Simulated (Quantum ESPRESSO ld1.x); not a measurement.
Results of a calculation; reference values are marked as such.
Lr4+, configuration [Rn] 5f13.

Level of theory: Dirac Kohn-Sham, revPBE, spin-unpolarised, spherical densities, point nucleus; open shells fill j = l - 1/2 first (ld1.x of Quantum ESPRESSO 7.5).

Energy parts (eV):
| part | energy |
|---|---|
| total | -1028131 |
| kinetic | 1367496 |
| electron-nucleus | -2751485 |
| Hartree | 372043 |
| exchange-correlation | -16185 |

Orbitals (lengths in bohr, moments of r in powers of bohr; r(max) is where P^2 peaks):
orbital,occ.,eigenvalue (eV),<1/r>,<r^2>,r(max),<r^4>
1s1/2,2,-153895,154.8,0.0001856,0.006450,1.034e-07
2s1/2,2,-30098.0,40.22,0.002683,0.04031,0.00001317
2p1/2,2,-29097.0,39.97,0.001798,0.02769,7.258e-06
2p3/2,4,-22251.0,26.01,0.002953,0.03820,0.00001721
3s1/2,2,-7890.28,14.34,0.01751,0.1148,0.0004695
3p1/2,2,-7441.16,14.19,0.01556,0.1056,0.0003904
3p3/2,4,-5817.29,10.47,0.02157,0.1261,0.0007290
3d3/2,4,-5150.88,10.38,0.01595,0.09608,0.0004476
3d5/2,6,-4847.48,9.734,0.01750,0.1013,0.0005295
4s1/2,2,-2168.72,6.131,0.07952,0.2545,0.009046
4p1/2,2,-1961.03,6.000,0.07830,0.2498,0.008974
4p3/2,4,-1514.34,4.732,0.1035,0.2882,0.01552
4d3/2,4,-1198.82,4.561,0.1000,0.2746,0.01527
4d5/2,6,-1121.23,4.334,0.1075,0.2850,0.01757
4f5/2,6,-705.551,4.103,0.09571,0.2364,0.01575
4f7/2,8,-683.622,4.018,0.09912,0.2409,0.01682
5s1/2,2,-541.086,2.793,0.3202,0.5147,0.1430
5p1/2,2,-454.320,2.673,0.3397,0.5242,0.1635
5p3/2,4,-335.635,2.184,0.4493,0.5997,0.2867
5d3/2,4,-211.687,1.967,0.5337,0.6305,0.4252
5d5/2,6,-194.319,1.874,0.5773,0.6536,0.4988
5f5/2,6,-56.0663,1.401,1.056,0.7518,2.110
5f7/2,7,-53.2744,1.361,1.119,0.7675,2.390
6s1/2,2,-112.831,1.176,1.495,1.066,3.183
6p1/2,2,-85.8888,1.056,1.808,1.146,4.769
6p3/2,4,-65.8439,0.8557,2.548,1.352,9.493

The highest occupied level is 5f7/2 at -53.274 eV. For comparison, the ionisation energy in NIST's Atomic Spectra Database is 56 eV (theoretical). In exact Kohn-Sham theory the highest level is minus the ionisation energy, but local and semilocal functionals leave it too shallow, through self-interaction and a potential that decays too fast; potentials with the right tail come closer.

Beside tabulated values, note that spin-unpolarised runs miss the spin-polarisation part of the exchange energy of open shells.

Time and hardware: the run behind this took 1.1 s on one thread (processor not recorded).
